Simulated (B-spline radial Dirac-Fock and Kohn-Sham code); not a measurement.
## Rf³⁰⁺: scattering cross sections and density moments

System: Rf³⁰⁺, configuration [Xe] 4f14 5d6 (predicted ground configuration).

The run's input, task.json:

```json
{"items": [{
  "Z": 104,
  "q": 30,
  "cfg": [[1, 0, 2], [2, 0, 2], [2, 1, 6], [3, 0, 2], [3, 1, 6], [3, 2, 10], [4, 0, 2], [4, 1, 6], [4, 2, 10], [4, 3, 14], [5, 0, 2], [5, 1, 6], [5, 2, 6]],
  "A": 267,
  "rrms": 5.9532,
  "do": ["scatter"],
  "s": [0.0, 0.05, 0.1, 0.15, 0.2, 0.25, 0.3, 0.35, 0.4, 0.45, 0.5, 0.6, 0.7, 0.8, 0.9, 1.0, 1.1, 1.2, 1.4, 1.6, 1.8, 2.0, 2.5, 3.0, 3.5, 4.0, 5.0, 6.0],
  "pz": [0, 0.1, 0.2, 0.3, 0.4, 0.5, 0.6, 0.8, 1.0, 1.2, 1.4, 1.6, 1.8, 2.0, 2.5, 3.0, 4.0, 5.0, 7.0, 10.0, 15.0, 20.0, 30.0, 40.0, 60.0, 100.0],
  "hv_scatter": [1000, 5000, 17479.3, 30000, 50000, 100000, 200000, 500000]
}]}
```

Launch: `python xray_run.py task.json out`

The computed values come from a radial finite-basis atomic code: configuration-average Dirac-Fock orbitals.

| Quantity | Value |
| --- | --- |
| Sum of ⟨r⟩ | 19.67 bohr |
| Sum of ⟨r²⟩ | 8.462 bohr² |
| Sum of ⟨1/r⟩ | 963.85 per bohr |
| Langevin diamagnetic susceptibility | -6.70 × 10⁻⁶ cm³/mol |
| Lamb shielding (α²/3)Σ⟨1/r⟩ | 17110 ppm |

Coherent scattering is the Thomson cross section weighted by f₀², without anomalous dispersion; incoherent scattering is Klein-Nishina weighted by S. The Lamb formula is the non-relativistic shielding expression. Electron correlation is left out. A dash stands where the photon energy is too low for the impulse approximation behind that column.

| hν (keV) | coherent (b) | incoherent (b) | incoherent per electron (b) |
| --- | --- | --- | --- |
| 1 | 3623 | – | – |
| 5 | 3206 | – | – |
| 17.4793 | 1492 | 11.86 | 0.160 |
| 30 | 792.5 | 17.89 | 0.242 |
| 50 | 393.6 | 23.32 | 0.315 |
| 100 | 133.1 | 27.25 | 0.368 |
| 200 | 41.14 | 26.22 | 0.354 |
| 500 | 7.861 | 20.40 | 0.276 |

Incoherent scattering overtakes coherent scattering between 200 and 500 keV.
